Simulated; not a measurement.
The numbers below are computed, except where a source is named.
Question: The hassium ion Hs2+, [Rn] 5f14 6d5 7s1. Level of theory: non-relativistic Kohn-Sham, r2SCAN, spin-polarised, spherical densities, point nucleus; meta-GGA in the generalised Kohn-Sham scheme (a radial shooting solver on a logarithmic mesh with Libxc functionals). Every spin shell is full or empty, so the densities are truly spherical. Functionals are evaluated on that one density, not self-consistently. Rank these exchange functionals by their error against the exact value of the orbitals, and give that value: LDA, B88, PBE, PBEsol, RPBE, WC, B86b, EV93, TPSS, revTPSS, Tao-Mo.

Answer: Exact: -561.068 hartree. From best to worst, with 100 (|E| - |E exact|)/|E exact| (equal figures are ties): B88 +0.03, B86b -0.05, RPBE -0.26, PBE -0.35, TPSS -0.51, WC -0.57, EV93 -0.60, Tao-Mo -0.84, revTPSS -0.90, PBEsol -1.61, LDA -3.34.

Timing: the calculation behind this took 0.48 s of wall time on one thread (processor not recorded).
